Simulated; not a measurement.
C4H10Si can be A, `C[Si]C(C)C`, or B, `C=CCC[SiH3]`.

Program: an electronic-structure code. Geometries: PBE0-D4/def2-TZVP. ΔE: electronic, gas phase. CBS: MP2 limit from def2 TZ/QZ plus the TZ coupled-cluster correction, frozen cores. DFT in def2-TZVPP. One conformer a species, not always the lowest.

Which is lower in electronic energy at CCSD(T)/CBS, and by how much? (Estimate.)

Computed: B, by 57.9 kJ/mol.

Give E(B) − E(A) in kJ/mol with PBE-D4, r2SCAN-D4, ωB97M-V, CCSD(T)/def2-TZVPP, MP2/def2-TZVPP, PBE0-D4, CCSD/def2-TZVPP. (Estimate.)

The calculation gave: PBE-D4 -47.9, r2SCAN-D4 -62.3, ωB97M-V -49.8, CCSD(T)/def2-TZVPP -57.3, MP2/def2-TZVPP -59.6, PBE0-D4 -51.0, CCSD/def2-TZVPP -57.8. None reverses the order clearly.

Largest T1 diagnostic: 0.011.

The D4 term adds +4.3 kJ/mol with B3LYP and +2.0 kJ/mol with PBE0; it sums over pairs of atoms, weighted by their polarisabilities, and B3LYP, whose exchange is more repulsive, gets the larger term. In def2-TZVPP, CCSD(T) changes the Hartree–Fock value by +28.9 kJ/mol (the triples alone add +0.5 kJ/mol) and MP2 changes it by +26.6 kJ/mol.

B3LYP here is the variant with VWN-RPA as its local correlation; programs differ in this.

Wall-clock times of runs on species here (15 atoms): PBE-D4/def2-TZVPP single point (2 runs), 3 to 3.8 s each; CCSD(T)/def2-TZVPP single point (2 runs), 14 to 18 min each. They ran on 4 threads of Arm Neoverse V1 or Arm Neoverse V2. The hosts were shared, so the times are rough. The program was a development build.
